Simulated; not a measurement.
# Which method gave which barrier?

Saddle point of CH5GaO2, closed shell (CH₅GaO₂ ([CH3][O][GaH][OH]) → CH₄O ([CH3][OH]) + GaHO ([O][GaH]) (still joined by a long Ga–O bond); bonds formed: O2–H5; bonds broken: O4–H5; bonds weakened to dative contacts: Ga1–O2), PBE0-D4/def2-TZVP structure:

Ga1  (-0.760, -1.091, 1.291)
O2  (-0.515, 0.185, -0.296)
C3  (0.656, 0.517, -1.019)
O4  (-0.940, 0.425, 2.038)
H5  (-0.669, 0.742, 0.633)
H6  (-0.660, -2.591, 1.011)
H7  (0.503, 1.454, -1.559)
H8  (1.521, 0.630, -0.356)
H9  (0.864, -0.272, -1.744)
(Å)

Program: an electronic-structure code. Basis: def2-TZVPP, with def2-QZVPP for the basis limit. Cores are frozen in the correlated methods. Filled d shells of the heavier atoms are correlated. The def2 sets are not built for correlating such inner shells, so the correlated values are less sure here. Extrapolation: Hartree–Fock as exp(−7.88 √X), correlation as X^−2.97. Four methods, as single points on the PBE0-D4 structures, gave these electronic barriers from the start structure: 1.703, 1.866, 2.254, 2.745 eV.

The methods were, in alphabetical order, BHLYP-D4, BLYP-D4, HF, r2SCAN-D4. Which gave which? (Judge from chemistry; the calculation decides.)

The calculation gives: BLYP-D4 1.703; r2SCAN-D4 1.866; BHLYP-D4 2.254; HF 2.745 eV. For comparison, CCSD(T) at an estimated basis limit (MP2 extrapolated from triple and quadruple zeta, plus CCSD(T) − MP2 in triple zeta) gives 2.018 eV.

No T1 diagnostic of these runs exceeds 0.021.

Labels in which every atom is bracketed show which atoms are joined, not bond orders.

For scale, one of the runs: CCSD(T)/def2-TZVPP, 211 basis functions (an equivalent command: `dft run in.yaml --threads 4`). Time: 29 s of wall clock on 4 CPU threads; the host was shared. Peak host memory: 3.4 GiB.
